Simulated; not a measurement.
Task: Th XLIX, configuration [Kr] 4d6. Calculated with a radial shooting solver on a logarithmic mesh with Libxc functionals: scalar-relativistic Kohn-Sham, PBE, spin-unpolarised, spherical densities, point nucleus. Some entries of the table are withheld. Estimate them.

orbital  occ.  eigenvalue (eV)  <r> (bohr)  <1/r> (bohr^-1)
1s          2              (1)     0.01408            118.3
2s          2        -22753.54     0.05916            27.86
2p          6              (2)     0.05485            23.49
3s          2        -7402.626         (3)            10.38
3p          6        -6465.478      0.1546            9.154
3d         10        -5646.352      0.1401            8.508
4s          2        -3322.572      0.3077            4.912
4p          6        -2983.570      0.3225            4.440
4d          6              (4)      0.3214              (5)

Result: 
(1) 1s eigenvalue (eV): -112409.1
(2) 2p eigenvalue (eV): -19414.72
(3) 3s <r> (bohr): 0.1514
(4) 4d eigenvalue (eV): -2659.855
(5) 4d <1/r> (bohr^-1): 4.131

The calculation behind this needed 0.11 s of wall time on one thread (processor not recorded).
